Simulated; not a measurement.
Md, 101 electrons, occupied as [Xe] 4f14 5d10 5f13 6p6 7s2 6f2 (not the ground configuration).

Method: Dirac Kohn-Sham, exchange-only B88, spin-unpolarised, spherical densities, finite nucleus; open shells fill j = l - 1/2 first; Fermi nuclear charge, rms radius 5.89 fm (estimated from 0.836 A^(1/3) + 0.57 fm); computed with a radial shooting solver on a logarithmic mesh with Libxc functionals.

Energy parts (hartree):
| part | energy |
|---|---|
| total | -35801.8722 |
| kinetic | 46415.9479 |
| electron-nucleus | -94757.5406 |
| Hartree | 13106.6557 |
| exchange | -566.9351 |

Orbitals (lengths in bohr, moments of r in powers of bohr; <r^-3> diverges for s and p1/2):
orbital  occ.  eigenvalue (hartree)   <r^-3>      <r^2>   <1/r>
1s1/2       2             -5357.917        -  0.0001990   146.4
2s1/2       2             -1038.637        -   0.002882   37.90
2p1/2       2             -1006.599        -   0.001934   37.99
2p3/2       4             -780.2269    49890   0.003088   25.42
3s1/2       2             -270.1649        -    0.01874   13.61
3p1/2       2             -255.1022        -    0.01663   13.55
3p3/2       4             -201.6844    12900    0.02264   10.21
3d3/2       4             -177.9560     2319    0.01678   10.11
3d5/2       6             -167.7724     1679    0.01835   9.510
4s1/2       2             -72.84300        -    0.08530   5.839
4p1/2       2             -65.77597        -    0.08393   5.737
4p3/2       4             -51.21138     3584     0.1094   4.593
4d3/2       4             -40.05554    616.9     0.1062   4.421
4d5/2       6             -37.48498    433.0     0.1139   4.209
4f5/2       6             -22.77941    112.9     0.1025   3.973
4f7/2       8             -22.06119    104.2     0.1060   3.894
5s1/2       2             -17.30476        -     0.3469   2.656
5p1/2       2             -14.35845        -     0.3685   2.546
5p3/2       4             -10.55421    929.2     0.4814   2.105
5d3/2       4              -6.24157    137.6     0.5786   1.886
5d5/2       6              -5.68095    94.55     0.6246   1.800
6p1/2       2              -2.03892        -      2.006  0.9994
6p3/2       4              -1.41157    143.8      2.824  0.8148
5f5/2       6              -0.93879    13.84      1.239   1.306
5f7/2       7              -0.85507    12.38      1.319   1.268
7s1/2       2              -0.47457        -      10.00  0.4236
6f5/2       2              -0.01116  0.02541      143.2  0.1121
6f7/2       0              -0.01102  0.02501      145.2  0.1112

The highest occupied level is 6f5/2 at -0.304 eV. The electron density at the nucleus is 1.328e+07 e/bohr^3. Summed over all electrons, <r^2> = 351.5 bohr^2, which gives a Langevin (diamagnetic) susceptibility term of -278 x 10^-6 cm^3/mol.

Cost: the run behind this took 0.19 s on one thread (processor not recorded).
